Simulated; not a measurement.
A rate constant, worked out

An elementary step of GeNH5S, closed shell (GeNH₅S ([NH2][GeH2][SH]) → GeNH₃ ([NH][GeH2]) + H₂S; Ge–S, N–H broken or loosened, S–H formed or tightened). The start structure is the reactant molecule, and the electronic barrier above it is 2.927 eV by CCSD(T) at an estimated basis limit (MP2 extrapolated from triple and quadruple zeta, plus CCSD(T) − MP2 in triple zeta). Basis: def2-TZVPP and def2-QZVPP; cores frozen in the correlated methods. Filled d shells of the heavier atoms are correlated. The def2 sets are not built for correlating such inner shells, so the correlated values are less sure here. Extrapolation: Hartree–Fock as exp(−7.88 √X), correlation as X^−2.97. Harmonic wavenumbers at PBE0-D4/def2-TZVP, in cm⁻¹:

Start: 145, 170, 258, 410, 485, 522, 637, 703, 722, 806, 875, 929, 1573, 2122, 2157, 2715, 3557, 3656.

Saddle: 576i, 152, 307, 344, 419, 516, 528, 603, 681, 826, 880, 956, 1215, 1618, 2102, 2163, 2719, 3522.

Work out the transition-state-theory rate constant at 400 K from these numbers alone (harmonic vibrations; rotation, path degeneracy and anharmonicity left out), and the Wigner tunnelling factor. Use 1 cm⁻¹ = 1.2398 × 10⁻⁴ eV and k_B = 8.617 × 10⁻⁵ eV/K.

Zero-point energies, half the sums: start 22442/2 cm⁻¹ = 1.3912 eV; saddle, real modes only, 19551/2 cm⁻¹ = 1.2120 eV.
Barrier with zero-point energy: 2.927 + 1.2120 − 1.3912 = 2.7478 eV.
k_BT = 0.03447 eV, so the barrier is 79.72 k_BT.
Vibrational partition functions from the zero-point level, ln q = −Σ ln(1 − exp(−hν/k_BT)): start 3.212, saddle 2.549.
k = (k_BT/h) exp(ln q‡ − ln q) exp(−E0/k_BT), with log₁₀(k_BT/h in s⁻¹) = 12.92: log₁₀ k = 12.92 + (-0.663 − 79.72)/2.3026 = -21.99, so k ≈ 1 × 10^(-22) s⁻¹.
Wigner factor: 1 + (hν‡/k_BT)²/24 = 1 + (2.07)²/24 = 1.18. A change of 1 kcal/mol (0.043 eV) in the barrier would change k by a factor of 3.5 at this temperature.

The T1 diagnostic stays at or below 0.018.

Labels in which every atom is bracketed show which atoms are joined, not bond orders.

For scale, one of the runs: CCSD(T)/def2-TZVPP, 191 basis functions (an equivalent command: `dft run in.yaml --threads 4`). Time: 48 s of wall clock on 4 CPU threads; the host was shared. Peak host memory: 2 GiB.
